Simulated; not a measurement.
Reactions of C2H7NOSi, SMILES `CN(C)[Si]O`.

Calculated with an electronic-structure code (gas phase, PBE0-D4/def2-TZVP geometries, no zero-point term in ΔE). CBS: MP2 limit from def2 TZ/QZ plus the TZ coupled-cluster correction, frozen cores. This one scheme is used for every species. DFT in def2-TZVPP. For Br outer-core shells are correlated without core-valence functions, which leaves a few kJ/mol of doubt a bond. Scalar relativity is left out up to krypton. One conformer a species, not always the lowest.

| reaction | ωB97X-V (kcal/mol) | PBE-D4 (kcal/mol) | PBE0-D4 (kcal/mol) | ωB97M-V (kcal/mol) | CCSD(T)/CBS(def2) (kcal/mol) |
| --- | --- | --- | --- | --- | --- |
| `CN(C)[Si]O` + CH₄ → `C[Si]N(C)C` + H₂O | 33.9 | 31.9 | 32.0 | 34.0 | 32.0 |
| `CN(C)[Si]O` + `O[SiH3]` → `O[Si]O[SiH3]` + `CNC` | -13.3 | -10.6 | -11.6 | -13.4 | -12.6 |
| `CN(C)[Si]O` + H₂ → `O[SiH]` + `CNC` | 24.4 | 26.5 | 25.3 | 25.3 | 25.5 |
| `CN(C)[Si]O` + H₂ → `CN(C)[SiH]` + H₂O | 25.8 | 25.1 | 24.4 | 26.4 | 24.7 |
| `CN(C)[Si]O` + HCl → `CN(C)[Si]Cl` + H₂O | -2.7 | -4.9 | -4.8 | -3.2 | -4.1 |
| `CN(C)[Si]O` + `CNC` → `CN(C)[Si]N(C)C` + H₂O | 11.7 | 9.8 | 10.0 | 11.5 | 9.7 |
| `CN(C)[Si]O` + H₂O → `O[Si]O` + `CNC` | -10.8 | -8.2 | -8.7 | -10.7 | -9.0 |
| `CN(C)[Si]O` + HBr → `O[Si]Br` + `CNC` | -8.4 | -9.1 | -9.3 | -9.2 | -8.1 |
| `CN(C)[Si]O` → `O[SiH]` + `C=NC` | 57.6 | 57.3 | 59.9 | 57.2 | 56.3 |
| `CN(C)[Si]O` → `C=NCO[SiH3]` | 26.3 | 30.5 | 29.9 | 30.5 | 28.8 |

Largest T1 diagnostic: 0.016, for `O[SiH]`.

Wall-clock times of runs on species here (2 to 19 atoms): PBE-D4/def2-TZVPP single point (18 runs), 0.1 to 17 s each on 2 to 4 threads, plus one NVIDIA H100 GPU for one of the runs; PBE0-D4/def2-TZVP vibrational analysis (16 runs), 0.15 s to 3.1 min each on 2 to 4 threads. They ran on various AMD EPYC, Arm Neoverse and Intel Xeon processors (where recorded). Some hosts and some GPUs were shared with other jobs. The program was a development build.
